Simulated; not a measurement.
Problem. Predict a relaxed structure of Ag(CO)Cl (AgCClO), charge 0, singlet, at PBE-D4/def2-TZVP.

Solution. 
```tsv
atom	x (Å)	y (Å)	z (Å)
Ag1	0.276	0.145	-0.626
C2	-0.491	-0.265	1.125
O3	-0.940	-0.503	2.145
Cl4	1.154	0.623	-2.644
```
Point group C∞v (tolerance 0.1 Å). The metal has 2 neighbours: C 1.96 Å, Cl 2.25 Å. This is one stationary point.

In the def2 sets Ag takes a core potential; there is no spin–orbit coupling. The relaxation made no stability test and no search for a lower SCF solution.

Run time: the PBE-D4/def2-TZVP relaxation behind this (4 atoms in its input) took 3.3 s (wall time) on 4 threads of Arm Neoverse V1. The host was shared with other jobs. The program was a development build.
